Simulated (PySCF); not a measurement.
U⁶¹⁺: ionisation energy

U⁶¹⁺ [Ar] 3d10 4s2 4p1 (2P) → U⁶²⁺ [Ar] 3d10 4s2 (1S), as a difference of total energies. Computed with PySCF 2.14 in an even-tempered Gaussian basis (17 s from 9.2 bohr⁻², ratio 2.5; 11 p from 12 bohr⁻², ratio 2.5; 7 d from 21 bohr⁻², ratio 2.5; 4 f from 56 bohr⁻², ratio 2.7; 4 g from 84 bohr⁻², ratio 2.7), with no relativity, point nucleus. Correlated levels: outer shells: [Ne] frozen; virtual orbitals above 40 to 60 times the deepest correlated orbital energy dropped. The calculations carry no spin-orbit coupling.

```
                method  ionisation energy (eV)
                   UHF                  3890.2
                   LDA                  3894.5
                   PBE                  3893.8
                  PBE0                  3893.2
                r2SCAN                  3892.7
                  MN15                  3902.8
             BHandHLYP                  3893.1
    MP2 (outer shells)                  3891.2
SCS-MP2 (outer shells)                  3891.1
```

A first-order spin-orbit estimate (lowest level to lowest level, LS coupling) adds 106.7 eV.

The gap to the reference is mostly relativistic.

First order in ζ underestimates the shift of j = l − 1/2 levels at high Z.

For comparison: 4299 ± 12 eV (theoretical estimate listed by NIST; NIST Atomic Spectra Database, ionization energies).
